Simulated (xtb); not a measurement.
xtb input (GFN1-xTB):

```bash
xtb mol.xyz --gfn 1 --opt tight --chrg 0 --uhf 5
```
mol.xyz:
```
2

Cr    -0.00000000    -0.00000000    -0.06649837
H      0.00000000     0.00000000     1.59596084
```

Output:

```
           -------------------------------------------------
          |                Calculation Setup                |
           -------------------------------------------------

           -------------------------------------------------
          |                 G F N 1 - x T B                 |
           -------------------------------------------------

        Reference                      10.1021/acs.jctc.7b00118
      * Hamiltonian:
        H0-scaling (s, p, d)           1.850000    2.250000    2.000000
        zeta-weighting                 0.000000
      * Dispersion:
        s8                             2.400000
        a1                             0.630000
        a2                             5.000000
        s9                             0.000000
      * Repulsion:
        kExp                           1.500000
        rExp                           1.000000
      * Coulomb:
        alpha                          2.000000
        third order                    atomic
        anisotropic                    false
      * Halogen bond correction:
        rad-scale                      1.300000
        damping                        0.440000

          ...................................................
          :                      SETUP                      :
          :.................................................:
          :  # basis functions                  12          :
          :  # atomic orbitals                  11          :
          :  # shells                            5          :
          :  # electrons                         7          :
          :  # halogen bonds                     0          :
          :  max. iterations                   250          :
          :  Hamiltonian                  GFN1-xTB          :
          :  restarted?                      false          :
          :  GBSA solvation                  false          :
          :  PC potential                    false          :
          :  electronic temp.          300.0000000     K    :
          :  accuracy                    1.0000000          :
          :  -> integral cutoff          0.2500000E+02      :
          :  -> integral neglect         0.1000000E-07      :
          :  -> SCF convergence          0.1000000E-05 Eh   :
          :  -> wf. convergence          0.2000000E-04 e    :
          :  Broyden damping             0.4000000          :
          :  net charge                          0          :
          :  unpaired electrons                  5          :
          ...................................................

 iter      E             dE          RMSdq      gap      omega  full diag
   1     -2.2272147 -0.222721E+01  0.131E+01    1.34       0.0  T
   2     -2.2350189 -0.780423E-02  0.746E+00    1.46       1.0  T
   3     -2.2349996  0.193299E-04  0.686E-01    1.50       1.0  T
   4     -2.2351587 -0.159096E-03  0.443E-02    1.48       1.6  T
   5     -2.2351601 -0.137481E-05  0.821E-04    1.48      86.2  T
   6     -2.2351601  0.720384E-10  0.644E-04    1.48     109.7  T
   7     -2.2351601 -0.177002E-09  0.361E-06    1.48   19567.2  T
[...]

   *** convergence criteria satisfied after 3 iterations ***

         #    Occupation            Energy/Eh            Energy/eV
      -------------------------------------------------------------
         1        2.0000           -0.4382345             -11.9250
         2        1.0000           -0.3264663              -8.8836
         3        1.0000           -0.3264663              -8.8836
         4        1.0000           -0.3264663              -8.8836
         5        1.0000           -0.3264663              -8.8836
         6        1.0000           -0.3242550              -8.8234 (HOMO)
         7                         -0.2674599              -7.2780 (LUMO)
         8                         -0.1834044              -4.9907
         9                         -0.1834044              -4.9907
        10                         -0.0116237              -0.3163
        11                          0.5073936              13.8069
      -------------------------------------------------------------
                  HL-Gap            0.0567952 Eh            1.5455 eV
             Fermi-level           -0.3390261 Eh           -9.2254 eV

 SCC (total)                   0 d,  0 h,  0 min,  0.000 sec
 SCC setup                      ...        0 min,  0.000 sec (  6.672%)
 Dispersion                     ...        0 min,  0.000 sec (  1.057%)
 classical contributions        ...        0 min,  0.000 sec (  0.521%)
 integral evaluation            ...        0 min,  0.000 sec ( 42.777%)
 iterations                     ...        0 min,  0.000 sec ( 15.535%)
 molecular gradient             ...        0 min,  0.000 sec ( 24.260%)
 printout                       ...        0 min,  0.000 sec (  7.759%)

         :::::::::::::::::::::::::::::::::::::::::::::::::::::
         ::                     SUMMARY                     ::
         :::::::::::::::::::::::::::::::::::::::::::::::::::::
         :: total energy              -2.234708986399 Eh    ::
         :: gradient norm              0.000321580779 Eh/a0 ::
         :: HOMO-LUMO gap              1.545474896438 eV    ::
         ::.................................................::
         :: SCC energy                -2.238913903396 Eh    ::
         :: -> electrostatic           0.010818005484 Eh    ::
         :: repulsion energy           0.004364786282 Eh    ::
         :: dispersion energy         -0.000159869284 Eh    ::
         :: halogen bond corr.         0.000000000000 Eh    ::
         :: add. restraining           0.000000000000 Eh    ::
         :: total charge               0.000000000000 e     ::
         :::::::::::::::::::::::::::::::::::::::::::::::::::::

           -------------------------------------------------
          |                Property Printout                |
           -------------------------------------------------

    * Orbital Energies and Occupations

         #    Occupation            Energy/Eh            Energy/eV
      -------------------------------------------------------------
         1        2.0000           -0.4382345             -11.9250
         2        1.0000           -0.3264663              -8.8836
         3        1.0000           -0.3264663              -8.8836
         4        1.0000           -0.3264663              -8.8836
         5        1.0000           -0.3264663              -8.8836
         6        1.0000           -0.3242550              -8.8234 (HOMO)
         7                         -0.2674599              -7.2780 (LUMO)
         8                         -0.1834044              -4.9907
         9                         -0.1834044              -4.9907
        10                         -0.0116237              -0.3163
        11                          0.5073936              13.8069
      -------------------------------------------------------------
                  HL-Gap            0.0567952 Eh            1.5455 eV
             Fermi-level           -0.3390261 Eh           -9.2254 eV

  Mulliken/CM5 charges         n(s)   n(p)   n(d)
     1Cr    0.22709  0.22076   0.556  0.292  4.925
     2H    -0.22709 -0.22076   1.227  0.000  0.000

Wiberg/Mayer (AO) data.
largest (>0.10) Wiberg bond orders for each atom

 ---------------------------------------------------------------------------
     #   Z sym  total        # sym  WBO       # sym  WBO       # sym  WBO
 ---------------------------------------------------------------------------
     1  24 Cr   0.966 --     2 H    0.966
     2   1 H    0.966 --     1 Cr   0.966
 ---------------------------------------------------------------------------

Topologies differ in total number of bonds
Writing topology from bond orders to xtbtopo.mol

 dipole moment from electron density (au)
     X       Y       Z
   0.0000   0.0000  -2.4914  total (Debye):    6.332

           -------------------------------------------------
          |                Geometry Summary                 |
           -------------------------------------------------

      molecular mass/u    :       53.0040725
   center of mass at/Å    :        0.0000000       0.0000000       0.0095063
  moments of inertia/u·Å² :        0.0000000E+00   0.2437748E+01   0.2437748E+01
rotational constants/cm⁻¹ :             Infinity   0.6915248E+01   0.6915248E+01

optimized geometry written to: xtbopt.xyz

           -------------------------------------------------
          | TOTAL ENERGY               -2.234708986399 Eh   |
          | GRADIENT NORM               0.000321580779 Eh/α |
          | HOMO-LUMO GAP               1.545474896438 eV   |
           -------------------------------------------------

------------------------------------------------------------------------
------------------------------------------------------------------------
 total:
 SCF:
Note: The following floating-point exceptions are signalling: IEEE_DIVIDE_BY_ZERO IEEE_UNDERFLOW_FLAG IEEE_DENORMAL
normal termination of xtb
 ANC optimizer:
```
